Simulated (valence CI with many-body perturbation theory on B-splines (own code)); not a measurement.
Values are calculated unless marked as measured or tabulated.
**Hyperfine factors and g values of Og LXVIII**

Level of theory: configuration interaction combined with many-body perturbation theory (CI+MBPT): five valence electrons over a frozen Dirac-Fock core [Kr] 4d10, radial functions for each j: 7 s, 7 p, 7 d, 7 f, 4 g, 2 h, with the one-electron correlation potential Σ1 (screened to all orders), the two-electron term Σ2, the three-electron term Σ3, Breit, model QED; selected single and double excitations, second order for the rest, scaled by the run's own slope (own B-spline code, finite nucleus).

No measured spectrum was set against this ion. As an estimate, large intervals hold to a few tenths of a per cent, small ones and those within an open d or f shell to about a per cent. Among the levels kept, up to 980 cm⁻¹ of a level comes from second order outside the variational space, and about a tenth of that is noise between levels of different J, which matters for small intervals. Only levels of the ground parity were solved; by the run's estimate the other parity begins above the list, which can be wrong where configurations are misplaced. The start configuration was taken from a lighter ion of the sequence.

A/g_I is the dipole constant over the nuclear g factor μ/I (μ in nuclear magnetons, uniformly magnetised nucleus), B/Q the quadrupole constant per barn. Both hold the static response of the core; the bare values leave it out. Large factors of s and p1/2 electrons are usually good to 5 to 10 %; those of open d and f shells near neutrality can be off by tens of per cent, and small factors of p3/2, d and f electrons come from cancelling terms and can be off by a factor of two or in sign, in half-filled shells by more. B is blank for J = 1/2, where it vanishes, and for nearly pure S terms. Energies count from the lowest level.

Levels are named by their leading jj configuration (3d3/2^4 stands for four electrons in 3d with j = 3/2), which in mixed levels can hold well under half, so a name can repeat and another be missing. Letters in brackets count levels of one name in rising energy.

| Level | E (eV) | g | A/g_I (MHz) | A/g_I bare | B/Q (MHz/b) | B/Q bare |
| --- | --- | --- | --- | --- | --- | --- |
| (4f5/2^5) J=5/2 | 0.00 | 0.796 | 36400 | 36000 | -41400 | -36600 |
| (4f5/2^4 4f7/2) J=7/2 [a] | 51.71 | 0.995 | 24500 | 25400 | -34200 | -30400 |
| (4f5/2^4 4f7/2) J=5/2 [a] | 53.60 | 0.911 | 29900 | 30400 | -24800 | -21400 |
| (4f5/2^4 4f7/2) J=3/2 [a] | 54.77 | 0.824 | 36200 | 36400 | -12900 | -10900 |
| (4f5/2^4 4f7/2) J=15/2 | 57.75 | 0.981 | 26300 | 27400 | 10600 | 7770 |
| (4f5/2^4 4f7/2) J=1/2 | 57.79 | 0.054 | 82100 | 76600 |  |  |
| (4f5/2^4 4f7/2) J=9/2 [a] | 60.13 | 0.997 | 25000 | 26100 | -10300 | -9540 |
| (4f5/2^4 4f7/2) J=11/2 [a] | 61.76 | 0.986 | 25800 | 27000 | 2090 | 1250 |
| (4f5/2^4 4f7/2) J=13/2 | 62.66 | 0.976 | 26500 | 27600 | -103 | -962 |
| (4f5/2^4 4f7/2) J=7/2 [b] | 66.23 | 1.020 | 23600 | 25000 | 3800 | 3210 |
| (4f5/2^4 4f7/2) J=9/2 [b] | 69.70 | 1.023 | 23900 | 25400 | 28200 | 24500 |
| (4f5/2^4 4f7/2) J=5/2 [b] | 71.92 | 1.170 | 15100 | 17800 | 9790 | 8180 |
| (4f5/2^4 4f7/2) J=11/2 [b] | 74.12 | 1.043 | 23100 | 24900 | 57000 | 49100 |
| (4f5/2^4 4f7/2) J=3/2 [b] | 74.87 | 1.412 | -109 | 4100 | 25000 | 21500 |
| (4f5/2^4 4f7/2) J=7/2 [c] | 90.55 | 1.174 | 15200 | 18000 | 65400 | 56400 |
| (4f5/2^3 4f7/2^2) J=9/2 [a] | 107.44 | 1.062 | 20000 | 21300 | -28000 | -24900 |
| (4f5/2^3 4f7/2^2) J=5/2 [a] | 109.65 | 0.925 | 29500 | 30200 | -26400 | -23000 |
| (4f5/2^3 4f7/2^2) J=7/2 [a] | 110.40 | 1.093 | 18100 | 19500 | -2230 | -1940 |
| (4f5/2^3 4f7/2^2) J=15/2 [a] | 110.44 | 1.038 | 22900 | 24500 | -3970 | -4530 |
| (4f5/2^3 4f7/2^2) J=3/2 [a] | 111.60 | 0.792 | 36800 | 36400 | 851 | 481 |
| (4f5/2^3 4f7/2^2) J=1/2 [a] | 111.73 | 0.146 | 80400 | 77000 |  |  |
| (4f5/2^3 4f7/2^2) J=11/2 [a] | 111.81 | 1.047 | 21700 | 23100 | -17000 | -15200 |
| (4f5/2^3 4f7/2^2) J=17/2 [a] | 112.59 | 1.014 | 23900 | 25200 | 24500 | 20500 |
| (4f5/2^3 4f7/2^2) J=13/2 [a] | 112.78 | 1.038 | 22600 | 24100 | -11200 | -10300 |
| (4f5/2^3 4f7/2^2) J=5/2 [b] | 114.41 | 1.181 | 12900 | 15000 | 618 | 747 |
| (4f5/2^3 4f7/2^2) J=7/2 [b] | 116.41 | 0.965 | 27500 | 28700 | -1040 | -975 |
| (4f5/2^3 4f7/2^2) J=9/2 [b] | 116.64 | 1.071 | 20400 | 22100 | 21500 | 18400 |
| (4f5/2^3 4f7/2^2) J=21/2 | 117.05 | 1.016 | 24200 | 25600 | 52300 | 44500 |
| (4f5/2^3 4f7/2^2) J=15/2 [b] | 117.47 | 1.001 | 24600 | 25800 | 5310 | 4520 |
| (4f5/2^3 4f7/2^2) J=19/2 | 117.50 | 1.016 | 24000 | 25400 | 39800 | 33800 |
| (4f5/2^3 4f7/2^2) J=3/2 [b] | 117.95 | 1.617 | -15100 | -10500 | 15600 | 13300 |
| (4f5/2^3 4f7/2^2) J=17/2 [b] | 118.41 | 0.990 | 25700 | 26900 | -236 | -168 |
| (4f5/2^3 4f7/2^2) J=9/2 [c] | 118.62 | 1.031 | 23000 | 24500 | 1570 | 1260 |
| (4f5/2^3 4f7/2^2) J=13/2 [b] | 118.81 | 0.993 | 25900 | 27300 | 2920 | 2350 |
| (4f5/2^3 4f7/2^2) J=11/2 [b] | 118.89 | 0.990 | 25800 | 27000 | 1200 | 894 |
| (4f5/2^3 4f7/2^2) J=13/2 [c] | 120.17 | 1.006 | 24300 | 25500 | 12.0 | 92.6 |
| (4f5/2^3 4f7/2^2) J=9/2 [d] | 121.61 | 1.028 | 23600 | 25200 | 3030 | 2340 |
| (4f5/2^3 4f7/2^2) J=11/2 [c] | 121.84 | 1.127 | 17300 | 19400 | 41100 | 35200 |
| (4f5/2^3 4f7/2^2) J=5/2 [c] | 123.01 | 0.855 | 33900 | 34200 | 20100 | 17200 |
| (4f5/2^3 4f7/2^2) J=15/2 [c] | 123.67 | 1.053 | 21800 | 23400 | 14000 | 11100 |

Time and hardware: the run behind this took 4.1 min (wall time) on one thread of Intel Xeon at 2.3 GHz. The host was shared with other jobs, which can slow a run.
